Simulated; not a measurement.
The numbers below are computed, except where a source is named.
All-electron atom: Ce III in [Xe] 4f1.5 6p0.5 (fractional occupations, a model configuration).

Level of theory: scalar-relativistic Kohn-Sham, LDA (Slater exchange, Perdew-Zunger correlation), spin-polarised, spherical densities, finite nucleus; open shells are filled with parallel spins first (spin-orbit coupling, left out, can overturn this in heavy ions); Fermi nuclear charge, rms radius 4.8771 fm (a radial shooting solver on a logarithmic mesh with Libxc functionals).

Energy parts (Ry):
| part | energy |
|---|---|
| total | -17705.6000 |
| kinetic | 18759.8505 |
| electron-nucleus | -42853.5733 |
| Hartree | 6792.9135 |
| exchange-correlation | -404.7907 |

Orbitals (lengths in bohr, moments of r in powers of bohr):
orbital	occ.	eigenvalue (Ry)	<r>
1s up	1	-2957.330	0.02459
1s down	1	-2957.330	0.02459
2s up	1	-474.2840	0.1053
2s down	1	-474.2831	0.1053
2p up	3	-425.1087	0.09239
2p down	3	-425.1080	0.09239
3s up	1	-102.7015	0.2790
3s down	1	-102.6742	0.2790
3p up	3	-87.05539	0.2770
3p down	3	-87.02829	0.2769
3d up	5	-64.75891	0.2537
3d down	5	-64.73742	0.2537
4s up	1	-21.42148	0.6384
4s down	1	-21.34682	0.6383
4p up	3	-16.31635	0.6764
4p down	3	-16.24105	0.6763
4d up	5	-8.96717	0.7475
4d down	5	-8.89154	0.7476
5s up	1	-3.95854	1.520
5s down	1	-3.90797	1.525
5p up	3	-2.68533	1.756
5p down	3	-2.64404	1.763
4f up	1.5	-1.30853	1.126
4f down	0	-1.24172	1.139
5d up	0	-1.15470	2.564
5d down	0	-1.12337	2.558
6s up	0	-1.08225	3.685
6s down	0	-1.04280	3.677
6p up	0.5	-0.80749	4.407
6p down	0	-0.76605	4.442

The highest occupied level is 6p up at -10.986 eV. The configuration is held as typed, so some empty levels lie below it. Spin moment in Bohr magnetons: 2.

Run time: the calculation behind this needed 0.41 s on one thread (processor not recorded).
